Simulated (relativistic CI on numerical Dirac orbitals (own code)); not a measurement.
# Line list: Electric-dipole lines, Pa LXXV

These numbers are calculated, not measured: Dirac-Coulomb-Breit CI, separate exchange-only KLI orbitals for each configuration, model QED, unscaled Slater integrals (own radial code, finite nucleus).

Configuration list (outside the closed core [Ne]): 3s²3p⁵, 3s²3p⁴3d, 3s3p⁶, 3s3p⁵3d, 3s3p⁴3d², 3p⁶3d, 3s²3p³3d4p, 3s²3p⁴4s, 3s3p⁴3d4s, 3p⁶4s, 3s²3p⁴4p, 3p⁶4p, 3s²3p³3d², 3s²3p²3d³, 3s3p³3d³, 3s²3p²3d²4s, 3s²3p²3d²4p. Double excitations out of closed p, d and f shells are left out; levels of such configurations are missing from the list, as are those of other unlisted configurations, and high levels can miss mixing partners.

```
λ vac (nm)                  Lower                    Upper   A (s⁻¹)  log gf  S velocity/length
   0.90475  3s²3p³3d² ²G°7/2 [16]    3s²3p²3d³ ²F5/2 [174]  3.38e+13    0.40               0.89
   0.91319     3s²3p⁴3d ²F7/2 [5]    3s²3p³3d² ²D°5/2 [95]  3.53e+13    0.42               0.94
   0.91422     3s²3p⁴3d ²D3/2 [2]    3s²3p³3d² ⁴P°1/2 [92]  3.63e+13   -0.04               0.98
   0.91601     3s²3p⁴3d ⁴F9/2 [8]   3s²3p³3d² ⁴D°7/2 [145]  3.26e+13    0.52               0.93
   0.91701     3s²3p⁴3d ⁴D5/2 [3]    3s²3p³3d² ⁴D°3/2 [93]  2.81e+13    0.15               0.96
   0.91710     3s²3p⁴3d ²D3/2 [6]    3s²3p³3d² ²D°3/2 [98]  3.55e+13    0.25               1.00
   0.91788    3s²3p⁴3d ²D5/2 [12]   3s²3p³3d² ²P°3/2 [161]  3.37e+13    0.23               0.96
   0.91903     3s²3p⁴3d ²F7/2 [7]   3s²3p³3d² ²D°5/2 [142]  2.21e+13    0.23               0.94
   0.92316     3s²3p⁴3d ⁴D5/2 [3]    3s²3p³3d² ²D°5/2 [90]  1.51e+13    0.06               0.98
   0.92335      3s²3p⁵ ²P°3/2 [1]      3s²3p⁴3d ²P1/2 [57]  4.01e+13    0.01               1.01
   0.92350    3s²3p⁴3d ²P3/2 [11]   3s²3p³3d² ²P°3/2 [154]  2.14e+13    0.04               0.99
   0.92385     3s²3p⁴3d ²F7/2 [5]    3s²3p³3d² ²F°7/2 [91]  2.83e+13    0.46               1.00
   0.92465    3s²3p⁴3d ²D5/2 [12]   3s²3p³3d² ²F°7/2 [158]  2.07e+13    0.33               1.05
   0.92590     3s²3p⁴3d ⁴F9/2 [8]   3s²3p³3d² ²G°9/2 [136]  1.03e+13    0.12               1.02
   0.92669     3s²3p⁴3d ²F7/2 [7]   3s²3p³3d² ²F°7/2 [134]  1.11e+13    0.06               1.01
   0.92991    3s²3p⁴3d ²D5/2 [10]   3s²3p³3d² ²F°7/2 [149]  1.81e+13    0.27               1.06
   0.92992    3s²3p⁴3d ²D5/2 [10]   3s²3p³3d² ²F°5/2 [148]  1.99e+13    0.19               1.01
   0.93175     3s²3p⁴3d ²F7/2 [7]   3s²3p³3d² ²G°7/2 [131]  1.09e+13    0.06               1.00
   0.93338      3s²3p⁵ ²P°3/2 [1]      3s²3p⁴3d ²P3/2 [56]  1.69e+13   -0.05               1.01
   0.93493     3s²3p⁴3d ⁴F9/2 [8]  3s²3p³3d² ⁴G°11/2 [127]  1.53e+13    0.38               1.08
   0.93529     3s²3p⁴3d ⁴F9/2 [8]   3s²3p³3d² ²G°9/2 [126]  1.21e+13    0.20               1.01
   0.93598  3s²3p³3d² ²G°7/2 [16]    3s²3p²3d³ ²G7/2 [167]  2.63e+13    0.44               0.96
   0.93614     3s²3p⁴3d ²F7/2 [7]   3s²3p³3d² ⁴F°9/2 [124]  1.29e+13    0.23               1.07
   0.93683      3s²3p⁵ ²P°3/2 [1]      3s²3p⁴3d ²D5/2 [55]  1.64e+13    0.11               1.04
   0.94057  3s²3p³3d² ²F°5/2 [14]    3s²3p²3d³ ⁴F5/2 [164]  1.63e+13    0.11               0.97
   0.96723     3s²3p⁴3d ⁴D5/2 [3]    3s²3p³3d² ⁴H°7/2 [83]  6.25e+12   -0.15               1.06
    2.1554     3s²3p⁴3d ²F7/2 [5]    3s²3p³3d² ²G°9/2 [29]  1.81e+12    0.10               1.15
    2.1688      3s²3p⁵ ²P°3/2 [1]      3s²3p⁴3d ²D5/2 [12]  2.00e+12   -0.07               1.09
    2.1778     3s²3p⁴3d ⁴D5/2 [3]    3s²3p³3d² ²G°7/2 [26]  1.52e+12   -0.06               1.11
    2.2524    3s²3p⁴3d ²D5/2 [12]    3s²3p³3d² ²F°7/2 [40]  2.01e+12    0.09               1.11
```

Terms are leading LS components. Brackets give the number of a level in order of energy, since labels repeat. The list gives strong lines, with weight on those to low levels, among the lowest 200 of 2504 levels, so that lines to higher ones, which can be the strongest, are missing. Levels whose partners in the same complex of configurations lie outside the list can be far off, and so can their lines. Rates are taken at the computed energies, electric ones in the length gauge. A velocity-to-length ratio far from 1 marks an uncertain rate.

At this charge energies of transitions that change n are usually good to better than 1 %, and those within a shell (Δn = 0) to a few per cent.

LS names give the leading component of a level, which can be under half, so a name can repeat, a term be missing and a line seem to break the LS rules.

The run behind this took 2.1 s of wall time on one thread of Arm Neoverse N1. The host was shared with other jobs, which can slow a run.
